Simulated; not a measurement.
Predict a relaxed structure of Mo(CH)Cl3 (CHCl₃Mo), charge 0, singlet, at PBE0-D4/def2-SVP.


Cartesian coordinates in Å:
```
Mo 0.310 0.369 -0.029
C -0.780 -0.929 0.073
H -1.483 -1.765 0.139
Cl -0.468 1.582 -1.767
Cl 2.298 -0.635 -0.398
Cl 0.124 1.378 1.981
```
Point group C3v (tolerance 0.1 Å). The metal has 4 neighbours: C 1.70 Å, Cl 2.26 Å, Cl 2.26 Å, Cl 2.26 Å. This is one stationary point.

In the def2 sets Mo takes a core potential; there is no spin–orbit coupling. The restricted singlet is unstable towards broken spin symmetry in Hartree–Fock (as tested in another run); at PBE0-D4/def2-SVP this wasn't settled.

Timing: the PBE0-D4/def2-SVP relaxation behind this (6 atoms in its input) took 10 s (wall time) on 4 threads of Arm Neoverse V2. The host was shared with other jobs. The program was a development build.
